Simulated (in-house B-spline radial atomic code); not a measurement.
A calculation on Ac⁸⁺: its settings, and results tabulated from the run. Method: scalar-relativistic (X2C) Hartree-Fock, spin-polarised, averaged over the determinants with the given up and down occupations, Fermi nucleus of rms radius 5.66974 fm. Calculated with a B-spline radial code for spherical atoms.

Command:
```bash
python run_scf.py task.json out
```
Settings (nuclear radius in fm, mass in u):
```
Z                89
configuration    [Xe] 4f14 5d10 6s2 6p1
hamiltonian      x2c
method           hf
spin_polarised   True
nucleus          fermi
rms_radius       5.66974
atomic_mass      227.02775
speed_of_light   137.035999084
```

Output (hartree, bohr):
```
 radial grid: 67 intervals, B-splines of order 8, outer radius 22.069 bohr

 iter        energy (Eh)    residual
    1      -25676.576995    1.24e+00
    2      -25689.076570    3.54e-01
    3      -25690.675247    1.10e-01
    4      -25690.795728    4.33e-02
    5      -25690.812508    9.15e-03
    6      -25690.813596    3.07e-03
    7      -25690.813719    4.30e-04
    8      -25690.813721    3.16e-05
    9      -25690.813721    1.54e-06
   10      -25690.813721    1.70e-07

 total energy                    -25690.81372
 kinetic                           30945.7901
 electron-nucleus                 -65588.4752
 electron-electron                  8951.8714

 orbital      occ     eigenvalue          <r>       <r^2>       <1/r>       r_max
 1s up      1.000     -3950.0037    0.0134051 0.000258173     132.369    0.007559
 1s down    1.000     -3949.9999    0.0134051 0.000258173     132.369    0.007559
 2s up      1.000      -738.3236    0.0591784  0.00422152     31.5256     0.05054
 2s down    1.000      -738.3220    0.0591783   0.0042215     31.5256     0.05054
 2p up      3.000      -625.0934    0.0548375  0.00370179     23.6908     0.04221
 2p down    3.000      -625.0898    0.0548377  0.00370182     23.6907     0.04221
 3s up      1.000      -189.7714     0.154376   0.0274339     11.1868      0.1435
 3s down    1.000      -189.7682     0.154376    0.027434     11.1867      0.1435
 3p up      3.000      -157.4817     0.157486   0.0289063     9.14582      0.1448
 3p down    3.000      -157.4770     0.157488   0.0289072     9.14561      0.1448
 3d up      5.000      -125.9197     0.144217   0.0243373     8.30766      0.1187
 3d down    5.000      -125.9178     0.144216   0.0243372     8.30767      0.1187
 4s up      1.000       -51.4143      0.33729    0.128474     4.67591      0.3208
 4s down    1.000       -51.4076     0.337302    0.128482     4.67555      0.3208
 4p up      3.000       -40.6273      0.35996    0.147284     3.96742      0.3396
 4p down    3.000       -40.6197     0.359984    0.147302     3.96697      0.3396
 4d up      5.000       -28.5711     0.375949    0.162771     3.53029      0.3446
 4d down    5.000       -28.5671     0.375925    0.162749     3.53049      0.3446
 5s up      1.000       -14.2299     0.718232    0.575828     1.98934       0.677
 5s down    1.000       -14.2128     0.718655    0.576483     1.98777      0.6772
 5p up      3.000       -10.8389     0.802246     0.72123     1.68725      0.7465
 5p down    3.000       -10.8225     0.802206    0.720831     1.68644      0.7469
 4f up      7.000       -15.7711     0.377812    0.167603     3.15546      0.3029
 4f down    7.000       -15.7683     0.377785    0.167579     3.15565      0.3029
 5d up      5.000        -6.8141     0.944786     1.00922     1.38737      0.8523
 5d down    5.000        -6.8011     0.941825     1.00212     1.39117      0.8517
 6s up      1.000        -4.8869      1.50538     2.51112    0.889747       1.428
 6s down    1.000        -4.7662      1.49952     2.49424    0.896597       1.423
 6p up      1.000        -3.9545      1.71812     3.27114    0.757679       1.631
```


One-electron X2C: radii and densities carry no picture-change correction, so inner-shell <1/r> comes out high (for 1s by about 2 % at Z = 33, 5 % at 54, 10 % at 75, 30 % at 118) and <r> low.

A run of the calculation behind this needed 0.4 s on one thread (processor not recorded).
